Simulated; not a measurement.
Results at the PBE0-D4/def2-TZVP geometry: HOMO energy (ωB97M-V/def2-TZVPP) -9.69 eV; HOMO–LUMO gap (PBE0/def2-TZVPP) 6.16 eV; size of the dipole moment (PBE/def2-TZVPP) 1.41 D.

Each molecule was computed in one conformer, which needn't be the lowest.

Problem. Which molecule gave them?
A. `CC(=O)/C=C(\O)C(C)C`
B. `O=CCC=O`
C. `CCC(=O)CC(=O)CC`
D. `O=C(/C=C(\O)c1ccccc1)C(F)(F)F`

Solution. C. The others give `O=CCC=O`: -10.03, 6.05, 1.90; `O=C(/C=C(\O)c1ccccc1)C(F)(F)F`: -9.30, 5.02, 7.16; `CC(=O)/C=C(\O)C(C)C`: -9.13, 5.73, 2.73.

Wall-clock time of a run on species here: PBE0-D4/def2-TZVP vibrational analysis, 5.7 min. It ran on 2 threads (processor not recorded). Development build of the program.
